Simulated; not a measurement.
Values are calculated unless marked as measured or tabulated.
Cu4+, 25 electrons, occupied as [Ar] 3d6 4p1 (not the ground configuration). Code: a radial shooting solver on a logarithmic mesh with Libxc functionals. Model: non-relativistic Kohn-Sham, PBE, spin-polarised, spherical densities, point nucleus; open shells are filled with parallel spins first.

Radial electron density D(r) = 4 pi r^2 rho(r):

```
   r/bohr * D(r) (the largest magnitude, 39.2, reaches the edge; | marks zero)
 0.002254 |*
 0.002911 | *
 0.003791 |  *
 0.004936 |    *
 0.006428 |       *
 0.008303 |            *
  0.01081 |                 *
  0.01408 |                         *
  0.01833 |                                 *
  0.02368 |                                         *
  0.03083 |                                               *
  0.04015 |                                                *
  0.05186 |                                             *
  0.06753 |                                        *
  0.08794 |                                       *
   0.1145 |                                              *
   0.1479 |                                                      *
   0.1926 |                                                     *
   0.2508 |                                       *
   0.3266 |                         *
   0.4218 |                        *
   0.5493 |                             *
   0.7153 |                          *
   0.9314 |               *
    1.203 |      *
    1.567 | *
     2.04 |*
    2.635 *
    3.431 *
    4.468 *
    5.818 *
```

D(r) has 3 maxima, at r = 0.0374, 0.167, 0.586 bohr, and minima at 0.0793, 0.380 bohr, inside which lie 2.11, 10.83 electrons.

The run behind this took 0.18 s on one thread (processor not recorded).
